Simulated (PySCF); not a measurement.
Screening by computed properties: pick the candidate that meets the target.

Species are written as SMILES; each is one conformer at its optimised geometry, gas phase, non-relativistic unless stated. Electronic properties by PySCF.

The conformers computed, where there is a choice (atom-mapped SMILES and torsion angles):
- `[CH2:1]=[C:2]([CH3:3])/[C:4]([CH3:5])=[C:6](\[CH3:7])[CH2:8][CH3:9]`: C1–C2–C4–C5 -106°, C4–C6–C8–C9 92°
- `[CH2:1]=[CH:2][P@@:3]1(=[O:4])[C:5]([F:6])=[CH:7][C:8]([CH3:9])=[C:10]1[CH3:11]`: C1–C2–P3–O4 0°
- `[CH2:1]=[CH:2]/[CH:3]=[C:4]1\[CH2:5][CH2:6]\[C:7]1=[CH:8]\[Cl:9]`: C1–C2–C3–C4 180°
- `[CH:1]#[C:2][CH2:3][CH2:4][C@H:5]([CH3:6])[CH2:7][CH2:8][CH3:9]`: C2–C3–C4–C5 59°, C3–C4–C5–C6 -174°, C4–C5–C7–C8 58°, C5–C7–C8–C9 177°
- `[H]/[N:6]=[C:4](/[CH2:3][N:2]=[CH2:1])[CH3:5]`: C1–N2–C3–C4 121°, N2–C3–C4–C5 54°
- `[CH2:1]=[C:2]([CH2:3][CH3:4])[C:5](=[CH2:6])[CH2:7][CH2:8][CH3:9]`: C1–C2–C3–C4 -115°, C1–C2–C5–C6 -152°, C2–C5–C7–C8 65°, C5–C7–C8–C9 67°
- `[CH3:1][CH2:2][P:3]([SiH2:4][CH3:5])[C:6]([F:7])([F:8])[F:9]`: C1–C2–P3–Si4 177°, C2–P3–Si4–C5 -178°, C2–P3–C6–F7 -75°

The conformers of `[H]/N=C\C1=C(F)N(C)CC1`, `CCC[C@@]12CCC[C@@H]1C2`, `CO[SiH](OC)OCC(F)(F)F` and `C#C[C@@H]1C=C[C@@H](Cl)CC1` aren't listed.

**Question.** Wanted: HOMO–LUMO gap between 4.7 eV and 5 eV (PBE0/pcSseg-1) and HOMO energy below -6.5 eV (PBE0/pcSseg-1), at GFN2-xTB geometries. Which candidate meets both?
A. `C=C(C)/C(C)=C(\C)CC`
B. `CO[SiH](OCC(F)(F)F)OC`
C. `C=C/C=C1\CC\C1=C\Cl`
D. `CCC[C@@]12CCC[C@@H]1C2`
E. `[H]/N=C\C1=C(F)N(C)CC1`
F. `C=C[P@@]1(=O)C(F)=CC(C)=C1C`
G. `C#C[C@@H]1C=C[C@@H](Cl)CC1`

**Answer.** F. Computed values:
```
                    species  HOMO–LUMO gap  HOMO energy
        C=C/C=C1\CC\C1=C\Cl        4.45 eV     -6.12 eV
C=C[P@@]1(=O)C(F)=CC(C)=C1C        4.89 eV     -6.61 eV
     [H]/N=C\C1=C(F)N(C)CC1        5.39 eV     -5.72 eV
        C=C(C)/C(C)=C(\C)CC        6.92 eV     -6.44 eV
 C#C[C@@H]1C=C[C@@H](Cl)CC1        7.05 eV     -7.56 eV
     CCC[C@@]12CCC[C@@H]1C2        8.75 eV     -7.32 eV
      CO[SiH](OCC(F)(F)F)OC        9.82 eV     -8.49 eV
```

**Question.** Wanted: smallest rotational constant between 0.66 GHz and 1 GHz (GFN2-xTB) and dipole moment below 0.8 D (PBE0/pcSseg-1), at GFN2-xTB geometries. Which candidate meets both?
A. `C=C[P@@]1(=O)C(F)=CC(C)=C1C`
B. `[H]/N=C(\C)CN=C`
C. `Cc1nn(C)c(C)c1F`
D. `C=C(CC)C(=C)CCC`
E. `CCP([SiH2]C)C(F)(F)F`
F. `C#CCC[C@H](C)CCC`

**Answer.** F. Computed values:
```csv
species,smallest rotational constant,dipole moment
C=C[P@@]1(=O)C(F)=CC(C)=C1C,0.636 GHz,4.73 D
CCP([SiH2]C)C(F)(F)F,0.687 GHz,2.17 D
C#CCC[C@H](C)CCC,0.748 GHz,0.68 D
Cc1nn(C)c(C)c1F,0.961 GHz,2.70 D
C=C(CC)C(=C)CCC,1.086 GHz,0.25 D
[H]/N=C(\C)CN=C,2.001 GHz,0.89 D
```

Run times: 12 timed runs behind this (PBE0/pcSseg-1 NMR shielding; inputs of 14 to 25 atoms) took 13 to 88 s of wall time each (median 44 s), on one thread of various Arm Neoverse processors (where recorded). Some hosts were shared with other jobs.
